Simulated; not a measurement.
`C[NH2+][Ga-]([F])([F])[F]` → `[CH2]` (triplet) + `[NH3+][Ga-]([F])([F])[F]`  (formal loss of a carbene)

Program: an electronic-structure code. Geometries: PBE0-D4/def2-TZVP. ΔE: electronic, gas phase. CCSD(T)/CBS adds triple-zeta CCSD(T) − MP2 to the extrapolated MP2 energy (def2 sets, frozen cores). This one scheme is used for every species. Functionals use def2-TZVPP. Triplets are unrestricted, without spin–orbit coupling. For Ga outer-core shells are correlated without core-valence functions, which leaves a few kJ/mol of doubt a bond. Scalar relativity is left out up to krypton. Each species was taken in one conformer, which may not be the lowest.

`C[NH2+][Ga-]([F])([F])[F]`:

```xyz
11

C    -0.998    0.976   -0.018
N     0.424    0.590   -0.106
Ga    0.689   -1.422    0.097
F    -0.008   -1.669    1.693
F     2.434   -1.567   -0.041
F    -0.269   -1.999   -1.262
H    -1.129    2.053   -0.127
H    -1.385    0.653    0.947
H    -1.546    0.456   -0.802
H     0.819    0.874   -0.997
H     0.968    1.056    0.615
```

`[CH2]` (triplet):

```xyz
3

C     0.189   -0.179   -0.091
H    -0.363    0.284   -0.894
H     0.174   -0.106    0.985
```

`[NH3+][Ga-]([F])([F])[F]`:

Cartesian coordinates in Å:
```
N -0.233 -0.693 -0.698
Ga 0.240 0.713 0.718
F -1.141 1.787 0.564
F 0.305 -0.299 2.152
F 1.772 1.291 0.082
H -0.319 -1.608 -0.267
H -1.115 -0.458 -1.143
H 0.491 -0.732 -1.408
```

```tsv
level	ΔE (kcal/mol)
revPBE-D4	96.2
r2SCANh-D4	91.5
B2PLYP	95.3
PBE-QIDH	96.2
LC-ωPBE	94.7
HF/def2-TZVPP	63.4
SCS-MP2/def2-TZVPP	98.4
SCS-MP2/def2-QZVPP	100.0
```

Problem. What does CCSD(T)/CBS give? (Estimate.)

Solution. The program gave: +97.6 kcal/mol. The listed levels differ from it by -1.4, -6.1, -2.3, -1.4, -2.9, -34.2, 0.8, 2.4 kcal/mol.

Largest T1 diagnostic among the species: 0.013.

In def2-TZVPP, CCSD(T) changes the Hartree–Fock value by +31.9 kcal/mol (the triples alone add +2.5 kcal/mol) and MP2 changes it by +34.1 kcal/mol. From r2SCAN to r2SCAN0 (25 % exact exchange), in def2-TZVPP and without D4, ΔE moves by −1.1 kcal/mol. At CCSD(T), def2-SVP lies −3.1 kcal/mol from the extrapolated value and def2-TZVPP −2.4 kcal/mol.

CCSD(T)/CBS has its own doubt, a few kJ/mol and more with outer-core shells, so smaller differences from it don't rank the levels.

Wall times of runs on species here (3 to 11 atoms): revPBE-D4/def2-TZVPP single point (3 runs), 0.46 to 2.2 s each on 2 to 4 threads; LC-wPBE/def2-TZVPP single point (3 runs), 0.55 to 2.9 s each on 2 to 4 threads; r2SCANh-D4/def2-TZVPP single point (3 runs), 0.81 to 5.5 s each on 2 to 4 threads; CCSD(T)/def2-SVP single point (3 runs), 0.46 to 17 s each on 2 to 4 threads; MP2/def2-QZVPP single point (2 runs), 18 to 31 s each on 4 threads; CCSD(T)/def2-TZVPP single point (3 runs), 1 s to 7.8 min each on 2 to 4 threads. They ran on various AMD EPYC and Arm Neoverse processors. The hosts were shared, so the times are rough. The program was a development build.
